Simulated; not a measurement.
Values are calculated unless marked as measured or tabulated.
Species: Sn4+. Configuration: [Kr] 4d10 (the NIST ground configuration). Level of theory: scalar-relativistic Kohn-Sham, PW91, spin-unpolarised, spherical densities, finite nucleus; Fermi nuclear charge, rms radius 4.6519 fm (a radial shooting solver on a logarithmic mesh with Libxc functionals).

Local quantities along the radius. ELF = 1/(1 + alpha^2) is the electron localisation function; alpha = (tau - tau_W)/tau_unif compares the Pauli kinetic energy density with that of the uniform gas; r v_xc is r times the local exchange-correlation potential (hartree bohr); -r V(r) is the screened charge that the Kohn-Sham potential presents (atomic units); s = |grad rho|/(2 (3 pi^2)^(1/3) rho^(4/3)) is the reduced gradient. tau is taken from the large components.

r (bohr)	ELF	alpha	r v_xc	-r V(r)	s
0.002031	0.999	0.02407	-0.1358	49.53	0.5820
0.002346	0.999	0.02482	-0.1476	49.45	0.5601
0.002709	0.999	0.02583	-0.1610	49.36	0.5424
0.003104	0.999	0.02707	-0.1753	49.26	0.5293
0.003585	0.999	0.02877	-0.1922	49.14	0.5191
0.00414	0.999	0.03097	-0.2110	49.00	0.5123
0.004743	0.999	0.03363	-0.2306	48.84	0.5091
0.005477	0.999	0.03727	-0.2532	48.66	0.5089
0.006275	0.998	0.04174	-0.2763	48.46	0.5119
0.007247	0.998	0.04798	-0.3024	48.22	0.5186
0.00837	0.997	0.05640	-0.3300	47.94	0.5290
0.009589	0.996	0.06724	-0.3570	47.64	0.5425
0.01107	0.993	0.08323	-0.3860	47.29	0.5611
0.01279	0.989	0.1063	-0.4149	46.88	0.5842
0.01465	0.981	0.1381	-0.4412	46.45	0.6103
0.01692	0.966	0.1887	-0.4670	45.95	0.6419
0.01954	0.933	0.2671	-0.4898	45.37	0.6759
0.02239	0.873	0.3815	-0.5080	44.77	0.7063
0.02586	0.758	0.5657	-0.5233	44.06	0.7283
0.02986	0.592	0.8304	-0.5353	43.27	0.7251
0.03421	0.438	1.133	-0.5450	42.45	0.6819
0.03951	0.337	1.403	-0.5567	41.49	0.5846
0.04563	0.319	1.461	-0.5787	40.44	0.4548
0.05228	0.377	1.285	-0.6218	39.37	0.3475
0.06038	0.503	0.9946	-0.6925	38.15	0.2887
0.06973	0.640	0.7503	-0.7689	36.84	0.2902
0.07989	0.727	0.6130	-0.8305	35.49	0.3310
0.09226	0.756	0.5677	-0.8758	33.96	0.3973
0.1057	0.719	0.6252	-0.8968	32.42	0.4665
0.1221	0.596	0.8236	-0.8977	30.71	0.5224
0.141	0.422	1.171	-0.8853	28.91	0.5160
0.1615	0.321	1.454	-0.8799	27.14	0.4196
0.1865	0.349	1.366	-0.9265	25.25	0.2792
0.2154	0.501	0.9983	-1.039	23.36	0.2156
0.2468	0.661	0.7157	-1.139	21.57	0.2486
0.285	0.754	0.5706	-1.202	19.68	0.3451
0.3292	0.759	0.5637	-1.198	17.84	0.4799
0.3771	0.658	0.7204	-1.137	16.18	0.6272
0.4356	0.396	1.234	-1.033	14.49	0.7364
0.503	0.196	2.025	-0.9308	12.86	0.6119
0.5763	0.230	1.831	-0.9397	11.44	0.3129
0.6656	0.495	1.009	-1.102	10.13	0.1919
0.7686	0.719	0.6248	-1.215	8.868	0.2659
0.8806	0.777	0.5356	-1.258	7.782	0.3908
1.017	0.754	0.5714	-1.231	6.807	0.5444
1.175	0.668	0.7048	-1.149	6.049	0.7277
1.346	0.530	0.9409	-1.035	5.520	0.9504
1.554	0.346	1.375	-0.8878	5.115	1.280
1.78	0.186	2.092	-0.7315	4.830	1.743
2.056	0.076	3.496	-0.5699	4.606	2.518
2.375	0.024	6.352	-0.4920	4.503	3.821
2.721	0.007	12.31	-0.6045	4.607	6.045
3.142	0.001	28.89	-0.4260	4.427	10.97
3.629	0.000	83.42	-0.08159	4.082	21.91
4.157	0.000	278.8	-0.009628	4.010	46.16

On this mesh the ELF has minima near r = 0.046, 0.16, 0.50 bohr, which separate the shells, and maxima near 0.092 (0.76), 0.33 (0.76), 0.88 (0.78).

The calculation behind this took 0.19 s on one thread of Intel Xeon Platinum 8259CL. The host was shared with other jobs.
